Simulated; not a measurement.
`C=C[Si](O)(O)C=C` + `CCCCCC` → `C=CCCCCCC` + `C=C[SiH](O)O`  (formal exchange of groups at a C–Si bond)

Isolated molecules relaxed with PBE0-D4/def2-TZVP; ΔE leaves out vibrations. CCSD(T)/CBS is the MP2 limit (def2-TZVPP, def2-QZVPP) plus CCSD(T) − MP2 in def2-TZVPP, frozen cores. DFT in def2-TZVPP. Each species was taken in one conformer, which may not be the lowest.

```json
{"species": "`C=C[Si](O)(O)C=C`", "PBE0 energy (Eh)": "-596.91161"}
{"species": "`CCCCCC`", "PBE0 energy (Eh)": "-236.86396"}
{"species": "`C=CCCCCCC`", "PBE0 energy (Eh)": "-314.18958"}
{"species": "`C=C[SiH](O)O`", "PBE0 energy (Eh)": "-519.57386"}
```

Task: Work out ΔE.

Result: ΔE = (-314.18958) + (-519.57386) − (-596.91161) − (-236.86396) = 0.01213 Eh = +7.6 kcal/mol. CCSD(T)/CBS gives +8.5 kcal/mol.

Largest T1 diagnostic among the species: 0.012.

In def2-TZVPP, CCSD(T) changes the Hartree–Fock value by +1.8 kcal/mol (the triples alone add +0.3 kcal/mol) and MP2 changes it by +1.8 kcal/mol. The D4 term adds +1.7 kcal/mol with B3LYP and +0.9 kcal/mol with PBE0; it sums over pairs of atoms, weighted by their polarisabilities, and B3LYP, whose exchange is more repulsive, gets the larger term.

B3LYP here is the variant with VWN-RPA as its local correlation; programs differ in this.

Wall times of runs on species here (11 to 24 atoms): PBE0-D4/def2-TZVPP single point (4 runs), 2 to 4.1 s each on 2 to 4 threads, plus one NVIDIA H100 GPU for 3 of the runs; PBE0-D4/def2-TZVP vibrational analysis, 2.1 min on 4 threads. They ran on AMD EPYC 7R13 or Arm Neoverse V2. The hosts and some GPUs were shared with other jobs. The program was a development build.
